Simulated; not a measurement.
A geometry optimisation was started from the structure below. CH9NSi2 (intended: SMILES C[SiH2][SiH2]N), all coordinates scaled by 0.85.

```xyz
13

C      1.3535     0.9243    -0.0914
Si     0.8955    -0.5665     0.1983
Si    -0.9904    -0.6132     0.4043
N     -1.6498    -0.1011    -0.8663
H      2.2908     0.9513    -0.1890
H      1.0956     1.4772     0.6277
H      0.9455     1.2296    -0.8848
H      1.2278    -1.2975    -0.7592
H      1.4396    -0.9740     1.2469
H     -1.3194     0.1127     1.3671
H     -1.3565    -1.7884     0.6204
H     -1.4071     0.7482    -0.9561
H     -2.5250    -0.1026    -0.7179
```
Charge 0, spin multiplicity 1.

The numbers are results of PBE0/def2-TZVP, restricted, not measurements.

After 16 energy evaluations the energy has fallen by 236.1 kcal/mol and the intended bonds are there. The end point (C1): minimum.

Final geometry:
```xyz
13

C      1.6849     1.1214    -0.1319
Si     1.0742    -0.6201     0.2354
Si    -1.2521    -0.7136     0.5185
N     -2.0367    -0.0625    -0.8780
H      2.7726     1.1330    -0.2312
H      1.4102     1.8101     0.6701
H      1.2600     1.4973    -1.0657
H      1.4838    -1.5353    -0.8680
H      1.7118    -1.1186     1.4892
H     -1.5985    -0.0356     1.8105
H     -1.7096    -2.1240     0.6572
H     -1.7718     0.8496    -1.2141
H     -3.0287    -0.2019    -0.9921
```

Bonds are judged by distance (1.2 times the sum of covalent radii, 1.32 for bridging hydrogen, 1.5 where pieces are held stiffly; atoms across a flat four-ring of two O, N, S or halogen bridges, and doubly bridged s-block atoms, are not joined).
